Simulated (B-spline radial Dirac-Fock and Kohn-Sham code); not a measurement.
## Ra⁺: M4-N67N67 lines in intermediate coupling

System: Ra⁺ in the configuration 1s2 2s2 2p6 3s2 3p6 3d10 4s2 4p6 4d10 4f14 5s2 5p6 5d10 6s2 6p6 7s1.

Input of the calculation (task.json; shells as n, l, electrons):

```json
{"items": [{
  "Z": 88,
  "q": 1,
  "cfg": [[1, 0, 2], [2, 0, 2], [2, 1, 6], [3, 0, 2], [3, 1, 6], [3, 2, 10], [4, 0, 2], [4, 1, 6], [4, 2, 10], [4, 3, 14], [5, 0, 2], [5, 1, 6], [5, 2, 10], [6, 0, 2], [6, 1, 6], [7, 0, 1]],
  "A": 226,
  "rrms": 5.7211,
  "do": ["binding", "quiet", "double"]
}]}
```

Run with: `python xray_run.py task.json out`

Model: Dirac-Fock ΔSCF + Breit + QED. Program: a B-spline atomic structure program. The two-hole levels come from diagonalising the Coulomb interaction among the jj configurations; intensities are independent-particle Coulomb rates. Kinetic energies are from the vacuum level. Electron correlation is not included. Open outer shells are spectators and are not coupled to the holes.

| kinetic energy (eV) | J | leading jj holes (weight) | leading LS term (weight) | intensity (%) |
| --- | --- | --- | --- | --- |
| 2612.3 | 0 | N6N6 (0.89) | ¹S0 (0.75) | 0.8 |
| 2623.5 | 2 | N6N6 (0.88) | ¹D2 (0.49) | 4.1 |
| 2627.8 | 1 | N6N7 (1.00) | ³P1 (1.00) | 0.5 |
| 2628.3 | 4 | N6N6 (0.98) | ³H4 (0.63) | 20.5 |
| 2629.1 | 6 | N6N7 (0.96) | ¹I6 (0.97) | 50.8 |
| 2630.8 | 2 | N6N7 (0.80) | ³P2 (0.56) | 1.3 |
| 2631.2 | 0 | N7N7 (0.89) | ³P0 (0.75) | 0.0 |
| 2635.2 | 3 | N6N7 (1.00) | ³F3 (1.00) | 2.6 |
| 2635.6 | 4 | N6N7 (0.98) | ³F4 (0.35) | 7.4 |
| 2637.2 | 5 | N6N7 (1.00) | ³H5 (1.00) | 11.1 |
| 2638.7 | 2 | N7N7 (0.91) | ¹D2 (0.50) | 0.2 |
| 2643.3 | 4 | N7N7 (1.00) | ³F4 (0.60) | 0.2 |
| 2644.7 | 6 | N7N7 (0.96) | ³H6 (0.97) | 0.5 |

The strongest line, by its leading LS label ¹I6, lies at 2629.1 eV. The mean weight of the leading component is 0.94 in jj and 0.74 in LS coupling, so jj labels describe these levels better.
